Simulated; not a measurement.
Values are calculated unless marked as measured or tabulated.
Mt4+, configuration [Rn] 5f14 6d5 (the NIST ground configuration). Code: a radial shooting solver on a logarithmic mesh with Libxc functionals. Model: Dirac Kohn-Sham, PBE, spin-unpolarised, spherical densities, finite nucleus; open shells are shared between the two j in proportion to 2j + 1; Fermi nuclear charge, rms radius 6.02 fm (estimated from 0.836 A^(1/3) + 0.57 fm).

Spin-orbit splittings of the eigenvalues, e(l+1/2) - e(l-1/2), with zeta = 2 splitting/(2l+1) and mean radii in bohr:

shell  occ.  splitting (eV)  zeta (eV)  <r> j=l-1/2  <r> j=l+1/2
2p        6            9296       6197      0.03319      0.04605
3p        6            2233       1489       0.1038       0.1267
3d       10           394.8      157.9       0.1082       0.1145
4p        6           628.9      419.3       0.2364       0.2786
4d       10           104.5      41.82       0.2703       0.2818
4f       14           30.39      8.683       0.2615       0.2669
5p        6           175.6      117.1       0.4885       0.5730
5d       10           25.25      10.10       0.6108       0.6370
5f       14               ?          ?       0.7656       0.7845
6p        6           34.13      22.75        1.075        1.303
6d        5           2.950      1.180        1.656        1.743

Estimate the 5f splitting.

Answer. 4.932 eV (zeta = 1.409 eV).

Time and hardware: the run behind this took 0.22 s (wall time) on one thread (processor not recorded).
